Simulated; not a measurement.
Species: Rg17+. Configuration: [Hg] 5f(5/2: 6, 7/2: 6) 6p(1/2: 2, 3/2: 0) (not the ground configuration).

Method: Dirac Kohn-Sham, BLYP, spin-unpolarised, spherical densities, finite nucleus; Fermi nuclear charge, rms radius 6.05 fm (estimated from 0.836 A^(1/3) + 0.57 fm); computed with a radial shooting solver on a logarithmic mesh with Libxc functionals.

Energy parts (eV):
| part | energy |
|---|---|
| total | -1254658.60 |
| kinetic | 1773540.05 |
| electron-nucleus | -3426755.47 |
| Hartree | 417029.80 |
| exchange-correlation | -18472.98 |

Orbitals (lengths in bohr, moments of r in powers of bohr; <r^-3> diverges for s and p1/2; r(max) is where P^2 peaks):
orbital	occ.	eigenvalue (eV)	<1/r>	r(max)	<r>	<r^-3>
1s1/2	2	-187066.1	181.6	0.005412	0.009997	-
2s1/2	2	-38098.39	48.51	0.03526	0.04099	-
2p1/2	2	-37139.68	49.16	0.02311	0.03186	-
2p3/2	4	-26838.18	28.44	0.03495	0.04508	71580
3s1/2	2	-10418.16	17.03	0.1014	0.1085	-
3p1/2	2	-9943.234	17.09	0.09222	0.1003	-
3p3/2	4	-7458.424	11.58	0.1152	0.1239	19370
3d3/2	4	-6706.101	11.48	0.08710	0.1056	3509
3d5/2	6	-6276.341	10.64	0.09274	0.1120	2353
4s1/2	2	-3190.076	7.251	0.2246	0.2329	-
4p1/2	2	-2957.112	7.182	0.2187	0.2283	-
4p3/2	4	-2251.383	5.307	0.2608	0.2713	5662
4d3/2	4	-1886.765	5.140	0.2467	0.2627	1002
4d5/2	6	-1771.510	4.842	0.2576	0.2742	647.8
4f5/2	6	-1292.827	4.628	0.2107	0.2535	175.9
4f7/2	8	-1259.014	4.517	0.2153	0.2589	159.5
5s1/2	2	-1055.431	3.358	0.4474	0.4604	-
5p1/2	2	-951.3840	3.260	0.4514	0.4677	-
5p3/2	4	-748.3638	2.539	0.5299	0.5502	1629
5d3/2	4	-595.2855	2.346	0.5473	0.5796	262.5
5d5/2	6	-565.7352	2.227	0.5692	0.6032	167.0
6s1/2	2	-428.8034	1.594	0.8666	0.8924	-
6p1/2	2	-388.0504	1.512	0.9007	0.9324	-
5f5/2	6	-383.1264	1.907	0.6077	0.6765	35.50
5f7/2	6	-376.4820	1.866	0.6190	0.6889	31.90
6p3/2	0	-332.8820	1.246	1.047	1.076	453.6

The highest occupied level is 5f7/2 at -376.48 eV. The density falls to 0.001 e/bohr^3 at r = 1.96 bohr. Summed over all electrons, <r^2> = 19.17 bohr^2, which gives a Langevin (diamagnetic) susceptibility term of -15.2 x 10^-6 cm^3/mol.

The calculation behind this needed 0.25 s of wall time on one thread (processor not recorded).
